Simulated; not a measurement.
Question: Coulomb parameter of the 4d shell of the molybdenum ion Mo+ in the model configuration [Kr] 4d4 5s1, as a second difference U = [E(n + 0.5) + E(n - 0.5) - 2 E(n)] / (0.5)^2 with all orbitals relaxed. "Bare": the charge of the atom changes with n. "Screened": the 5s shell takes up the change at fixed total charge, which measures U(4d,4d) + U(5s,5s) - 2 U(4d,5s). All-electron calculation, scalar-relativistic Kohn-Sham, BLYP, spin-unpolarised, spherical densities, point nucleus. Program: a radial shooting solver on a logarithmic mesh with Libxc functionals. Estimate both.

Answer: U(bare) = 10.088 eV, U(screened by 5s) = 1.348 eV, against the Slater integral F0(4d,4d) = 13.771 eV with frozen orbitals.

Run times: 5 timed runs behind this needed 0.12 to 0.13 s of wall time each (median 0.12 s), on one thread (processor not recorded).
